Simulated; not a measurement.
Computed with an electronic-structure code on PBE0-D4/def2-TZVP structures; ΔE is electronic, products minus reactants. CBS: MP2 limit from def2 TZ/QZ plus the TZ coupled-cluster correction, frozen cores. This one scheme is used for every species. DFT in def2-TZVPP. Each species was taken in one conformer, which may not be the lowest.

Consider the substitution at a C–F bond: `N[SiH2]CCF` + NH₃ → `NCC[SiH2]N` + H–F.

```
             level  ΔE (kJ/mol)  difference from CCSD(T)/CBS
            PBE-D4          2.9                          7.7
         r2SCAN-D4          8.0                         12.8
           PBE0-D4          0.0                          4.8
           ωB97X-V          6.2                         11.0
            B2PLYP          6.0                         10.8
            r2SCAN          9.3                         14.1
              PBE0          3.6                          8.4
SCS-MP2/def2-TZVPP         -2.5                          2.3
     HF/def2-QZVPP         15.0                         19.8
    MP2/def2-QZVPP        -10.7                         -5.9
       CCSD(T)/CBS         -4.8                            0
```

Largest T1 diagnostic among the species: 0.010.

From PBE to PBE0 (25 % exact exchange), in def2-TZVPP and without D4, ΔE moves by −3.4 kJ/mol. In def2-TZVPP, CCSD(T) changes the Hartree–Fock value by −17.4 kJ/mol (the triples alone add −1.6 kJ/mol) and MP2 changes it by −24.4 kJ/mol. The D4 term adds −6.3 kJ/mol with B3LYP and −3.6 kJ/mol with PBE0; it sums over pairs of atoms, weighted by their polarisabilities, and B3LYP, whose exchange is more repulsive, gets the larger term.

B3LYP here is the variant with VWN-RPA as its local correlation; programs differ in this.

CCSD(T)/CBS has its own doubt, a few kJ/mol and more with outer-core shells, so smaller differences from it don't rank the levels.

Wall times of runs on species here (2 to 15 atoms): PBE0-D4/def2-TZVPP single point (4 runs), 0.15 to 4 s each on 2 to 4 threads; PBE0-D4/def2-TZVP vibrational analysis (2 runs), 1.2 to 7.5 s each on 2 threads; wB97X-V/def2-TZVPP single point (4 runs), 0.4 to 11 s each on 2 to 4 threads; CCSD(T)/def2-TZVPP single point (4 runs), 0.25 s to 18 min each on 2 to 4 threads. They ran on AMD EPYC 7R13 or Arm Neoverse V1 (where recorded). Some hosts were shared, and the program was a development build.
